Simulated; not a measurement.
# Molecular dynamics of CH8ClNSi

input.yaml

```yaml
crystal:
  periodic: [false, false, false]
  atoms:
    - { symbol: Si, position_ang: [0.3113, -0.6385, -0.8599] }
    - { symbol: "N", position_ang: [1.0743, 1.0442, 0.1925] }
    - { symbol: H, position_ang: [1.6776, -1.1494, -0.7889] }
    - { symbol: H, position_ang: [-0.393, -1.8729, -1.2954] }
    - { symbol: Cl, position_ang: [-0.1837, 0.5724, -2.4113] }
    - { symbol: H, position_ang: [-0.0647, 0.6305, 0.7541] }
    - { symbol: C, position_ang: [-1.0909, -0.3248, 0.7712] }
    - { symbol: H, position_ang: [1.8914, 0.9581, 0.7802] }
    - { symbol: H, position_ang: [1.0584, 1.9636, -0.2246] }
    - { symbol: H, position_ang: [-1.6674, 0.5862, 0.9697] }
    - { symbol: H, position_ang: [-0.7524, -0.7663, 1.7067] }
    - { symbol: H, position_ang: [-1.8609, -1.0031, 0.4057] }
magnetization:
  spin_polarized: true
basis:
  gaussian: { orbitals: STO-3G }
hamiltonian:
  xc: r2scan
md:
  timestep: 0.5
  n_steps: 150
  ensemble: nve
  temperature: 1000.0
  initial_velocities: maxwell_boltzmann
  seed: 599324
```

Run as:

```bash
$ dft run input.yaml --threads 1 --pin off --max-ram 2048MiB --backend cpu --events-out ev --progress --plain --runs-dir out
```

It starts from a rough guess of a transition structure, not a stationary point.

Output, in part (one step line in 2, the closing report, with atoms numbered from 0):

```
md step     0: t =     0.00 fs  T =  1000.0 K  F+E_penalty+E_count = -22793.14167215 eV  E_kin = 1.292600 eV  conserved = -22791.84907216 eV  (24 SCF iters)
md step     2: t =     1.00 fs  T =   971.9 K  F+E_penalty+E_count = -22793.10367879 eV  E_kin = 1.256322 eV  conserved = -22791.84735709 eV  (28 SCF iters)
md step     4: t =     2.00 fs  T =  1060.1 K  F+E_penalty+E_count = -22793.21955025 eV  E_kin = 1.370296 eV  conserved = -22791.84925397 eV  (27 SCF iters)
md step     6: t =     3.00 fs  T =  1179.5 K  F+E_penalty+E_count = -22793.38045384 eV  E_kin = 1.524657 eV  conserved = -22791.85579713 eV  (28 SCF iters)
md step     8: t =     4.00 fs  T =  1069.4 K  F+E_penalty+E_count = -22793.24494706 eV  E_kin = 1.382349 eV  conserved = -22791.86259811 eV  (26 SCF iters)
md step    10: t =     5.00 fs  T =   745.9 K  F+E_penalty+E_count = -22792.79899119 eV  E_kin = 0.964103 eV  conserved = -22791.83488867 eV  (27 SCF iters)
md step    12: t =     6.00 fs  T =  1210.3 K  F+E_penalty+E_count = -22793.41744770 eV  E_kin = 1.564481 eV  conserved = -22791.85296707 eV  (27 SCF iters)
md step    14: t =     7.00 fs  T =  1883.9 K  F+E_penalty+E_count = -22794.30610459 eV  E_kin = 2.435131 eV  conserved = -22791.87097327 eV  (28 SCF iters)
md step    16: t =     8.00 fs  T =  1899.7 K  F+E_penalty+E_count = -22794.31008055 eV  E_kin = 2.455518 eV  conserved = -22791.85456214 eV  (27 SCF iters)
md step    18: t =     9.00 fs  T =  1752.4 K  F+E_penalty+E_count = -22794.11282638 eV  E_kin = 2.265120 eV  conserved = -22791.84770591 eV  (28 SCF iters)
md step    20: t =    10.00 fs  T =  1763.1 K  F+E_penalty+E_count = -22794.12844311 eV  E_kin = 2.279009 eV  conserved = -22791.84943380 eV  (28 SCF iters)
md step    22: t =    11.00 fs  T =  1889.9 K  F+E_penalty+E_count = -22794.29264757 eV  E_kin = 2.442893 eV  conserved = -22791.84975460 eV  (28 SCF iters)
md step    24: t =    12.00 fs  T =  2084.5 K  F+E_penalty+E_count = -22794.54672589 eV  E_kin = 2.694395 eV  conserved = -22791.85233096 eV  (27 SCF iters)
md step    26: t =    13.00 fs  T =  2213.2 K  F+E_penalty+E_count = -22794.71963508 eV  E_kin = 2.860792 eV  conserved = -22791.85884289 eV  (27 SCF iters)
md step    28: t =    14.00 fs  T =  2053.8 K  F+E_penalty+E_count = -22794.50924808 eV  E_kin = 2.654688 eV  conserved = -22791.85456014 eV  (27 SCF iters)
md step    30: t =    15.00 fs  T =  1857.7 K  F+E_penalty+E_count = -22794.24157500 eV  E_kin = 2.401314 eV  conserved = -22791.84026088 eV  (27 SCF iters)
md step    32: t =    16.00 fs  T =  2092.7 K  F+E_penalty+E_count = -22794.55837531 eV  E_kin = 2.705074 eV  conserved = -22791.85330177 eV  (27 SCF iters)
md step    34: t =    17.00 fs  T =  2344.0 K  F+E_penalty+E_count = -22794.88763013 eV  E_kin = 3.029913 eV  conserved = -22791.85771677 eV  (27 SCF iters)
md step    36: t =    18.00 fs  T =  2339.5 K  F+E_penalty+E_count = -22794.87741735 eV  E_kin = 3.023999 eV  conserved = -22791.85341789 eV  (26 SCF iters)
md step    38: t =    19.00 fs  T =  2192.4 K  F+E_penalty+E_count = -22794.68754937 eV  E_kin = 2.833920 eV  conserved = -22791.85362921 eV  (28 SCF iters)
md step    40: t =    20.00 fs  T =  1927.9 K  F+E_penalty+E_count = -22794.34407833 eV  E_kin = 2.492042 eV  conserved = -22791.85203673 eV  (28 SCF iters)
md step    42: t =    21.00 fs  T =  1627.7 K  F+E_penalty+E_count = -22793.95225444 eV  E_kin = 2.103929 eV  conserved = -22791.84832533 eV  (27 SCF iters)
md step    44: t =    22.00 fs  T =  1439.8 K  F+E_penalty+E_count = -22793.71047199 eV  E_kin = 1.861053 eV  conserved = -22791.84941947 eV  (28 SCF iters)
md step    46: t =    23.00 fs  T =  1342.3 K  F+E_penalty+E_count = -22793.58744381 eV  E_kin = 1.735006 eV  conserved = -22791.85243792 eV  (27 SCF iters)
md step    48: t =    24.00 fs  T =  1309.0 K  F+E_penalty+E_count = -22793.53618851 eV  E_kin = 1.691951 eV  conserved = -22791.84423781 eV  (27 SCF iters)
md step    50: t =    25.00 fs  T =  1653.2 K  F+E_penalty+E_count = -22793.98621334 eV  E_kin = 2.136897 eV  conserved = -22791.84931683 eV  (27 SCF iters)
md step    52: t =    26.00 fs  T =  2133.8 K  F+E_penalty+E_count = -22794.62376632 eV  E_kin = 2.758192 eV  conserved = -22791.86557404 eV  (27 SCF iters)
md step    54: t =    27.00 fs  T =  2153.0 K  F+E_penalty+E_count = -22794.63708864 eV  E_kin = 2.782932 eV  conserved = -22791.85415679 eV  (26 SCF iters)
md step    56: t =    28.00 fs  T =  2026.6 K  F+E_penalty+E_count = -22794.46775471 eV  E_kin = 2.619646 eV  conserved = -22791.84810842 eV  (26 SCF iters)
md step    58: t =    29.00 fs  T =  1997.3 K  F+E_penalty+E_count = -22794.43494531 eV  E_kin = 2.581765 eV  conserved = -22791.85318078 eV  (27 SCF iters)
md step    60: t =    30.00 fs  T =  1914.9 K  F+E_penalty+E_count = -22794.32560227 eV  E_kin = 2.475209 eV  conserved = -22791.85039284 eV  (27 SCF iters)
md step    62: t =    31.00 fs  T =  1845.7 K  F+E_penalty+E_count = -22794.23516515 eV  E_kin = 2.385795 eV  conserved = -22791.84937039 eV  (27 SCF iters)
md step    64: t =    32.00 fs  T =  1834.6 K  F+E_penalty+E_count = -22794.22318434 eV  E_kin = 2.371426 eV  conserved = -22791.85175793 eV  (26 SCF iters)
md step    66: t =    33.00 fs  T =  1852.3 K  F+E_penalty+E_count = -22794.24056376 eV  E_kin = 2.394246 eV  conserved = -22791.84631818 eV  (27 SCF iters)
md step    68: t =    34.00 fs  T =  2077.6 K  F+E_penalty+E_count = -22794.53721936 eV  E_kin = 2.685464 eV  conserved = -22791.85175571 eV  (27 SCF iters)
md step    70: t =    35.00 fs  T =  2270.0 K  F+E_penalty+E_count = -22794.79756075 eV  E_kin = 2.934173 eV  conserved = -22791.86338769 eV  (27 SCF iters)
md step    72: t =    36.00 fs  T =  2086.3 K  F+E_penalty+E_count = -22794.54399329 eV  E_kin = 2.696741 eV  conserved = -22791.84725183 eV  (27 SCF iters)
md step    74: t =    37.00 fs  T =  2078.5 K  F+E_penalty+E_count = -22794.53296476 eV  E_kin = 2.686605 eV  conserved = -22791.84636024 eV  (26 SCF iters)
md step    76: t =    38.00 fs  T =  2311.7 K  F+E_penalty+E_count = -22794.84664437 eV  E_kin = 2.988045 eV  conserved = -22791.85859987 eV  (24 SCF iters)
md step    78: t =    39.00 fs  T =  2303.3 K  F+E_penalty+E_count = -22794.83325632 eV  E_kin = 2.977248 eV  conserved = -22791.85600840 eV  (27 SCF iters)
md step    80: t =    40.00 fs  T =  2072.4 K  F+E_penalty+E_count = -22794.52839344 eV  E_kin = 2.678844 eV  conserved = -22791.84954962 eV  (27 SCF iters)
md step    82: t =    41.00 fs  T =  1883.3 K  F+E_penalty+E_count = -22794.28061737 eV  E_kin = 2.434311 eV  conserved = -22791.84630609 eV  (28 SCF iters)
md step    84: t =    42.00 fs  T =  1883.7 K  F+E_penalty+E_count = -22794.28215481 eV  E_kin = 2.434837 eV  conserved = -22791.84731764 eV  (27 SCF iters)
md step    86: t =    43.00 fs  T =  2014.2 K  F+E_penalty+E_count = -22794.45679919 eV  E_kin = 2.603580 eV  conserved = -22791.85321954 eV  (28 SCF iters)
md step    88: t =    44.00 fs  T =  2020.1 K  F+E_penalty+E_count = -22794.46959534 eV  E_kin = 2.611126 eV  conserved = -22791.85846936 eV  (27 SCF iters)
md step    90: t =    45.00 fs  T =  1721.9 K  F+E_penalty+E_count = -22794.07820404 eV  E_kin = 2.225790 eV  conserved = -22791.85241432 eV  (27 SCF iters)
md step    92: t =    46.00 fs  T =  1426.9 K  F+E_penalty+E_count = -22793.68445291 eV  E_kin = 1.844404 eV  conserved = -22791.84004916 eV  (27 SCF iters)
md step    94: t =    47.00 fs  T =  1603.0 K  F+E_penalty+E_count = -22793.91936303 eV  E_kin = 2.072004 eV  conserved = -22791.84735918 eV  (26 SCF iters)
md step    96: t =    48.00 fs  T =  1982.8 K  F+E_penalty+E_count = -22794.42093618 eV  E_kin = 2.562930 eV  conserved = -22791.85800650 eV  (26 SCF iters)
md step    98: t =    49.00 fs  T =  2104.1 K  F+E_penalty+E_count = -22794.57578348 eV  E_kin = 2.719816 eV  conserved = -22791.85596771 eV  (27 SCF iters)
md step   100: t =    50.00 fs  T =  1988.0 K  F+E_penalty+E_count = -22794.42121604 eV  E_kin = 2.569630 eV  conserved = -22791.85158593 eV  (27 SCF iters)
md step   102: t =    51.00 fs  T =  1835.4 K  F+E_penalty+E_count = -22794.22047017 eV  E_kin = 2.372433 eV  conserved = -22791.84803759 eV  (27 SCF iters)
md step   104: t =    52.00 fs  T =  1831.5 K  F+E_penalty+E_count = -22794.21299972 eV  E_kin = 2.367431 eV  conserved = -22791.84556835 eV  (26 SCF iters)
md step   106: t =    53.00 fs  T =  2063.7 K  F+E_penalty+E_count = -22794.51829876 eV  E_kin = 2.667550 eV  conserved = -22791.85074872 eV  (26 SCF iters)
md step   108: t =    54.00 fs  T =  2294.8 K  F+E_penalty+E_count = -22794.82757487 eV  E_kin = 2.966217 eV  conserved = -22791.86135833 eV  (26 SCF iters)
md step   110: t =    55.00 fs  T =  2112.5 K  F+E_penalty+E_count = -22794.59208915 eV  E_kin = 2.730554 eV  conserved = -22791.86153516 eV  (26 SCF iters)
md step   112: t =    56.00 fs  T =  1676.9 K  F+E_penalty+E_count = -22794.00518934 eV  E_kin = 2.167516 eV  conserved = -22791.83767341 eV  (27 SCF iters)
md step   114: t =    57.00 fs  T =  1881.5 K  F+E_penalty+E_count = -22794.27926313 eV  E_kin = 2.431967 eV  conserved = -22791.84729635 eV  (23 SCF iters)
md step   116: t =    58.00 fs  T =  2383.7 K  F+E_penalty+E_count = -22794.94910143 eV  E_kin = 3.081153 eV  conserved = -22791.86794871 eV  (25 SCF iters)
md step   118: t =    59.00 fs  T =  2329.2 K  F+E_penalty+E_count = -22794.86725764 eV  E_kin = 3.010732 eV  conserved = -22791.85652570 eV  (26 SCF iters)
md step   120: t =    60.00 fs  T =  2045.9 K  F+E_penalty+E_count = -22794.48931807 eV  E_kin = 2.644586 eV  conserved = -22791.84473241 eV  (26 SCF iters)
md step   122: t =    61.00 fs  T =  2014.0 K  F+E_penalty+E_count = -22794.45176386 eV  E_kin = 2.603240 eV  conserved = -22791.84852353 eV  (26 SCF iters)
md step   124: t =    62.00 fs  T =  2125.3 K  F+E_penalty+E_count = -22794.60132005 eV  E_kin = 2.747208 eV  conserved = -22791.85411158 eV  (25 SCF iters)
md step   126: t =    63.00 fs  T =  2120.1 K  F+E_penalty+E_count = -22794.59724226 eV  E_kin = 2.740444 eV  conserved = -22791.85679785 eV  (26 SCF iters)
md step   128: t =    64.00 fs  T =  1871.7 K  F+E_penalty+E_count = -22794.27528765 eV  E_kin = 2.419346 eV  conserved = -22791.85594124 eV  (26 SCF iters)
md step   130: t =    65.00 fs  T =  1485.3 K  F+E_penalty+E_count = -22793.76539538 eV  E_kin = 1.919907 eV  conserved = -22791.84548814 eV  (26 SCF iters)
md step   132: t =    66.00 fs  T =  1428.0 K  F+E_penalty+E_count = -22793.68721549 eV  E_kin = 1.845877 eV  conserved = -22791.84133828 eV  (24 SCF iters)
md step   134: t =    67.00 fs  T =  1825.1 K  F+E_penalty+E_count = -22794.21598608 eV  E_kin = 2.359098 eV  conserved = -22791.85688846 eV  (26 SCF iters)
md step   136: t =    68.00 fs  T =  2086.8 K  F+E_penalty+E_count = -22794.55658124 eV  E_kin = 2.697351 eV  conserved = -22791.85923004 eV  (26 SCF iters)
md step   138: t =    69.00 fs  T =  2047.7 K  F+E_penalty+E_count = -22794.49736402 eV  E_kin = 2.646821 eV  conserved = -22791.85054314 eV  (26 SCF iters)
md step   140: t =    70.00 fs  T =  2012.0 K  F+E_penalty+E_count = -22794.45051967 eV  E_kin = 2.600768 eV  conserved = -22791.84975139 eV  (27 SCF iters)
md step   142: t =    71.00 fs  T =  2043.6 K  F+E_penalty+E_count = -22794.49327278 eV  E_kin = 2.641601 eV  conserved = -22791.85167182 eV  (27 SCF iters)
md step   144: t =    72.00 fs  T =  2064.5 K  F+E_penalty+E_count = -22794.51931639 eV  E_kin = 2.668625 eV  conserved = -22791.85069095 eV  (29 SCF iters)
md step   146: t =    73.00 fs  T =  2088.5 K  F+E_penalty+E_count = -22794.55098695 eV  E_kin = 2.699593 eV  conserved = -22791.85139351 eV  (28 SCF iters)
md step   148: t =    74.00 fs  T =  2085.9 K  F+E_penalty+E_count = -22794.55050009 eV  E_kin = 2.696241 eV  conserved = -22791.85425886 eV  (28 SCF iters)
md step   150: t =    75.00 fs  T =  1989.3 K  F+E_penalty+E_count = -22794.42241910 eV  E_kin = 2.571339 eV  conserved = -22791.85108044 eV  (26 SCF iters)
Total energy: -22794.42242659 eV, -837.6795735628 hartree
Atom 0 at    -0.076287    -1.145597    -1.040539 Å, force    -0.059381     0.091029    -0.924353 eV/Å
Atom 1 at     1.791215     2.408216     0.804068 Å, force     2.308378     0.019872    -1.342006 eV/Å
Atom 2 at     1.211257    -1.372226    -0.461591 Å, force     0.816767     0.381829    -0.182200 eV/Å
Atom 3 at    -0.325579    -2.349235    -1.874084 Å, force    -0.238034     0.826292     0.439699 eV/Å
Atom 4 at    -0.183554     0.598255    -2.358070 Å, force     0.327135    -1.207384     0.907879 eV/Å
Atom 5 at     2.816682     2.377471     0.240168 Å, force    -3.101278    -0.346692     1.507547 eV/Å
Atom 6 at    -1.246093    -0.819083     0.393419 Å, force    -0.293543    -0.334869    -1.533021 eV/Å
Atom 7 at     1.871456     1.521724     1.338218 Å, force     2.553729    -0.577664     3.960532 eV/Å
Atom 8 at     1.264201     1.680374     0.271404 Å, force    -1.763435     0.920201    -4.141377 eV/Å
Atom 9 at    -1.583772     0.253115     0.255424 Å, force    -0.843144    -1.783383     0.387524 eV/Å
Atom 10 at    -0.755695    -0.894060     1.343193 Å, force     0.839861     0.095637     0.791956 eV/Å
Atom 11 at    -1.928613    -1.715364     0.358965 Å, force    -0.547054     1.915133     0.127821 eV/Å
Dipole moment:     0.096232    -0.857801     0.259806 e Å
```

All steps were run. The conserved energy stayed within 1.9 meV per atom of its start (net change -0.17 meV per atom), so there is no drift, though single steps change it by up to 21 meV in the whole system, a sign of fast motions only just resolved. The kinetic energy rose, since the run started high on the potential surface and went downhill. It ends in pieces (CH5ClSi + H3N), so much of that is their flight and rotation, not heat. A run of 0.075 ps of so small a system gives no equilibrium averages. The orbitals were unrestricted but ended closed-shell. Limits of this set-up: minimal basis.

The planned step would form Si1–C7, N2–H6 and break Si1–N2, H6–C7. These pairs go: Si1–C7 2.17 → 1.88 Å, N2–H6 1.34 → 1.17 Å, Si1–N2 2.13 → 4.42 Å, H6–C7 1.40 → 5.17 Å. In the last frame they stand as after the step (other bonds may differ from the relaxed reactants and products). It ends as CH5ClSi + H3N. Pairs count as bonded within 1.25 times the sum of covalent radii (0.12 Å more for H–H).

Last frame:

```xyz
12
Properties=species:S:1:pos:R:3
Si -0.076 -1.146 -1.040
N 1.791 2.408 0.804
H 1.211 -1.372 -0.462
H -0.326 -2.349 -1.874
Cl -0.184 0.598 -2.358
H 2.817 2.377 0.240
C -1.246 -0.819 0.393
H 1.871 1.522 1.338
H 1.264 1.680 0.271
H -1.584 0.253 0.255
H -0.756 -0.894 1.343
H -1.929 -1.715 0.359
```

The run took 11 min on 1 thread of Intel(R) Xeon(R) CPU @ 2.60GHz (Ice Lake) (shared host), peak memory 0.18 GiB.
